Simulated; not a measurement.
Sn0.25-, 50.25 electrons, occupied as [Kr] 4d10 5s2 5p(up 2, down 0.25) (fractional occupations, a model configuration).

Calculated with a radial shooting solver on a logarithmic mesh with Libxc functionals: scalar-relativistic Kohn-Sham, PBE, spin-polarised, spherical densities, point nucleus.

Energy parts (hartree):
total: -6177.24630
kinetic: 6449.62016
electron-nucleus: -14941.06876
Hartree: 2479.02981
exchange-correlation: -164.82750

Orbitals (lengths in bohr, moments of r in powers of bohr; r(max) is where P^2 peaks):
| orbital | occ. | eigenvalue (hartree) | r(max) |
|---|---|---|---|
| 1s up | 1 | -1066.187 | 0.01877 |
| 1s down | 1 | -1066.187 | 0.01877 |
| 2s up | 1 | -160.8986 | 0.1061 |
| 2s down | 1 | -160.8984 | 0.1061 |
| 2p up | 3 | -144.4293 | 0.08494 |
| 2p down | 3 | -144.4287 | 0.08495 |
| 3s up | 1 | -30.99529 | 0.3075 |
| 3s down | 1 | -30.99455 | 0.3075 |
| 3p up | 3 | -25.61380 | 0.3009 |
| 3p down | 3 | -25.61296 | 0.3010 |
| 3d up | 5 | -17.33096 | 0.2511 |
| 3d down | 5 | -17.33021 | 0.2511 |
| 4s up | 1 | -4.85545 | 0.7456 |
| 4s down | 1 | -4.85373 | 0.7456 |
| 4p up | 3 | -3.23009 | 0.7884 |
| 4p down | 3 | -3.22821 | 0.7885 |
| 4d up | 5 | -0.88479 | 0.8870 |
| 4d down | 5 | -0.87988 | 0.8867 |
| 5s up | 1 | -0.34216 | 2.032 |
| 5s down | 1 | -0.30624 | 2.006 |
| 5p up | 2 | -0.09739 | 2.605 |
| 5p down | 0.25 | -0.05919 | 2.586 |

The highest occupied level is 5p down at -1.611 eV. Spin moment in Bohr magnetons: 1.75. Summed over all electrons, <r^2> = 66.70 bohr^2, which gives a Langevin (diamagnetic) susceptibility term of -52.8 x 10^-6 cm^3/mol.

The calculation behind this took 0.19 s of wall time on one thread (processor not recorded).
